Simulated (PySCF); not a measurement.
## Distorted geometries of Ce(CH3)3

Ce(CH3)3 (singlet in the valence; each metal's 4f electrons, 1 of them, lie in its core potential, out of spins and levels). PySCF 2.14.0, RKS r2SCAN, Ce lcecp-1-SVP with ECP47, C def2-SVP, H def2-SVP; non-relativistic Hamiltonian with scalar-relativistic core potentials where named; density fitting; no spin-orbit coupling. Relaxed geometry:

```xyz
13

Ce    0.0000    0.0000   -0.9597
C     2.2700    0.0007    0.0238
H     3.0839    0.2048   -0.7020
H     2.3535    0.7796    0.8082
H     2.5178   -0.9637    0.5108
C    -1.1356    1.9655    0.0238
H    -1.7193    2.5684   -0.7020
H    -1.8519    1.6484    0.8082
H    -0.4244    2.6623    0.5108
C    -1.1343   -1.9662    0.0238
H    -1.3646   -2.7731   -0.7020
H    -0.5016   -2.4280    0.8082
H    -2.0935   -1.6987    0.5108
```

**Question.** Order these distorted geometries by energy above the relaxed one, lowest first.
A.
```xyz
13

Ce    0.0273   -0.0236   -0.9448
C     2.2859    0.0256    0.0272
H     3.0873    0.1587   -0.6895
H     2.3571    0.7622    0.8016
H     2.4870   -0.9466    0.5071
C    -1.1185    2.0066    0.0567
H    -1.6709    2.5416   -0.6849
H    -1.8543    1.6593    0.7898
H    -0.4064    2.6858    0.5400
C    -1.1880   -1.9502    0.0087
H    -1.3851   -2.7496   -0.6791
H    -0.5186   -2.4503    0.7615
H    -2.1029   -1.7195    0.4686
```
B.
```xyz
13

Ce   -0.1259   -0.0284   -1.1750
C     2.1338    0.0821    0.0185
H     3.1744    0.2222   -0.6845
H     2.3392    0.7294    0.9190
H     2.5168   -0.9373    0.5540
C    -1.1234    2.0096   -0.0099
H    -1.6167    2.4920   -0.7122
H    -1.8355    1.5962    0.9742
H    -0.4537    2.5887    0.4981
C    -1.1115   -1.7627   -0.0630
H    -1.3961   -2.6561   -0.6744
H    -0.5129   -2.4604    0.8628
H    -1.9886   -1.8752    0.4549
```
C.
```xyz
13

Ce   -0.0655   -0.0946   -0.7609
C     2.2883    0.1672   -0.0705
H     3.1544    0.2938   -0.7567
H     2.5572    0.9147    0.8242
H     2.4375   -0.8701    0.3573
C    -1.0213    1.7960   -0.0495
H    -1.6714    2.4732   -0.6318
H    -1.9873    1.6614    0.9516
H    -0.3277    2.7675    0.3176
C    -1.1627   -1.9499   -0.0165
H    -1.5379   -2.8058   -0.6326
H    -0.5079   -2.5732    0.9514
H    -2.1556   -1.7801    0.4792
```

**Answer.** A (0.21 eV), C (2.50 eV), B (2.65 eV).

**Question.** Which forces (eV/Å) act in the one that lies 0.21 eV up?

**Answer.** 
```
Ce  -0.33  0.50  0.07
C   -0.74 -1.15 -0.38
H    0.64  0.31 -0.50
H    0.20  0.97  0.81
H    0.01 -0.22  0.14
C    0.90 -1.35  0.20
H   -0.66  0.85 -0.98
H   -0.17 -0.06  0.40
H    0.09  0.22  0.18
C    2.48 -0.09  0.06
H   -0.31 -0.86 -1.03
H   -0.33  0.37 -0.07
H   -1.80  0.51  1.09
```
Forces carry noise of the integration grid, about 0.01 to 0.03 eV/Å.

No frequency check is given that shows the relaxed geometry to be a minimum. An lcecp potential fixes the number of 4f electrons, so in runs with it no electron can move into or out of that shell.

Cost: 4 timed runs behind this (inputs of 13 atoms) took 6.1 s to 1.8 min of wall time each, on 2 threads of AMD EPYC 9R45 (Zen 5). The hosts were shared with other jobs, which can slow a run.
